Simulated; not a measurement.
Input file:

```yaml
crystal:
  periodic: [false, false, false]
  atoms:
    - { symbol: Sn, position_ang: [-0.745414, 0.984081, -1.492451] }
    - { symbol: Cl, position_ang: [1.231138, -0.661924, -1.216444] }
    - { symbol: H, position_ang: [-0.927571, 0.133527, -2.989588] }
    - { symbol: H, position_ang: [0.284839, 2.357948, -1.530868] }
    - { symbol: H, position_ang: [-2.371538, 1.501368, -1.141701] }
    - { symbol: H, position_ang: [-0.140904, -0.280011, 1.246195] }
    - { symbol: F, position_ang: [-0.917313, 0.460162, 0.555778] }
    - { symbol: H, position_ang: [1.1918, -1.063408, 0.662421] }
    - { symbol: "N", position_ang: [0.705107, -0.981851, 1.626488] }
    - { symbol: H, position_ang: [0.369564, -1.899285, 1.950481] }
    - { symbol: H, position_ang: [1.320292, -0.550608, 2.329687] }
basis:
  gaussian: { orbitals: def2-SVP }
hamiltonian:
  xc: lda
md:
  timestep: 0.5
  n_steps: 200
  ensemble: nve
  temperature: 300.0
  initial_velocities: maxwell_boltzmann
  seed: 9332
```

Run as:

```bash
$ dft run input.yaml --threads 2 --pin off --max-ram 3072MiB --backend cpu --events-out ev --progress --plain --runs-dir out
```

Hardware: 2 threads of Arm Neoverse V1, with other jobs on the host.

**Question.** Roughly how long does this run take, and how much memory?

**Answer.** 4.5 min, with a peak of 0.14 GiB, for 201 ionic steps.
